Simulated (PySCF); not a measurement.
This PySCF input asks for the NMR shieldings of SMILES C=C(C)[B@-](C)(Br)[N+]#CC, C6H11BBrN; the geometry comes from GFN2-xTB.

```python
import basis_set_exchange as bse
import numpy as np
from pyscf import gto, dft
from pyscf.prop import nmr

atoms = """
C    -1.195852   -0.960606    1.327162
C    -1.346591   -0.418387    0.126218
C    -2.654711   -0.540529   -0.600024
B    -0.195301    0.430049   -0.614069
C    -0.371051    2.039796   -0.494663
Br    0.042871   -0.136972   -2.564361
N     1.127122    0.056887   -0.059296
C     2.172866   -0.302765    0.252940
C     3.473259   -0.752769    0.611354
H    -1.994701   -1.495558    1.818313
H    -0.272995   -0.892650    1.883591
H    -3.402025   -1.041790    0.012048
H    -3.027144    0.446054   -0.874719
H    -2.521978   -1.106502   -1.522138
H    -0.455014    2.353921    0.544611
H     0.465079    2.578415   -0.939993
H    -1.273644    2.365603   -1.007261
H     3.396054   -1.631131    1.252848
H     4.020004   -1.016944   -0.295190
H     4.008604    0.036557    1.139592
"""
names = dict.fromkeys(["C", "B", "Br", "N", "H"], "pcSseg-1")
basis = {el: gto.basis.parse(bse.get_basis(n, elements=[el], fmt="nwchem")) for el, n in names.items()}
mol = gto.M(atom=atoms, basis=basis, charge=0, verbose=0)
mf = dft.RKS(mol, xc="PBE0")
mf.grids.level = 2
mf.grids.alignment = dft.numint.BLKSIZE   # the property module wants whole blocks of grid points
mf.conv_tol = 1e-9
mf.kernel()

calc = nmr.RKS(mf)   # GIAO
C = mf.mo_coeff
Co = C[:, mf.mo_occ > 0]
resp = mf.gen_response(singlet=True, hermi=2)
def vind(x):   # induced exchange potential for any number of trial vectors
    d = np.einsum("pi,xij,qj->xpq", C, 2 * x.reshape(-1, C.shape[1], Co.shape[1]), Co, optimize=True)
    return np.einsum("xpq,pi,qj->xij", resp(d - d.transpose(0, 2, 1)), C, Co, optimize=True).ravel()
mo1, _ = nmr.rhf.solve_mo1(calc, with_cphf=vind)
sigma = calc.kernel(mo1)
for i, s in enumerate(sigma):   # ppm
    w = np.linalg.eigvalsh((s + s.T) / 2)
    print("%2d %-2s iso %8.1f  s11 %8.1f  s22 %8.1f  s33 %8.1f" % (i, mol.atom_pure_symbol(i), w.mean(), *w))
```

Question: What does it print?

Answer: 
```
 0 C  iso     72.7  s11    -28.7  s22     99.8  s33    147.1
 1 C  iso     18.8  s11   -109.4  s22     -5.8  s33    171.5
 2 C  iso    159.2  s11    142.4  s22    152.1  s33    183.0
 3 B  iso    112.4  s11    100.4  s22    114.9  s33    121.9
 4 C  iso    172.3  s11    155.4  s22    170.8  s33    190.8
 5 Br iso   2473.7  s11   2091.4  s22   2441.6  s33   2888.2
 6 N  iso     37.1  s11   -120.6  s22   -113.5  s33    345.4
 7 C  iso     62.2  s11    -23.0  s22    -17.1  s33    226.6
 8 C  iso    185.2  s11    176.4  s22    177.7  s33    201.4
 9 H  iso     26.6  s11     24.0  s22     24.9  s33     30.7
10 H  iso     27.0  s11     24.2  s22     25.3  s33     31.4
11 H  iso     30.1  s11     26.0  s22     28.5  s33     35.9
12 H  iso     29.7  s11     25.2  s22     29.6  s33     34.4
13 H  iso     29.1  s11     23.0  s22     31.6  s33     32.6
14 H  iso     31.8  s11     27.7  s22     29.0  s33     38.7
15 H  iso     31.4  s11     27.7  s22     29.6  s33     36.8
16 H  iso     30.9  s11     26.9  s22     29.6  s33     36.3
17 H  iso     29.1  s11     23.8  s22     27.2  s33     36.4
18 H  iso     29.1  s11     23.9  s22     27.6  s33     35.9
19 H  iso     29.2  s11     24.1  s22     26.8  s33     36.7
```

These numbers come from an equivalent density-fitted implementation of the same equations, which agrees with the script to about 0.01 ppm for H and up to a few tenths of a ppm for heavy atoms, so last digits may differ.

Relativistic effects, spin–orbit coupling among them, are left out; they matter for Br and for the light atoms bonded to it.

Size and cost of the density-fitted run: 232 basis functions, 100 s wall time on 1 thread of an Arm Neoverse N1, shared host; peak memory 0.97 GiB.
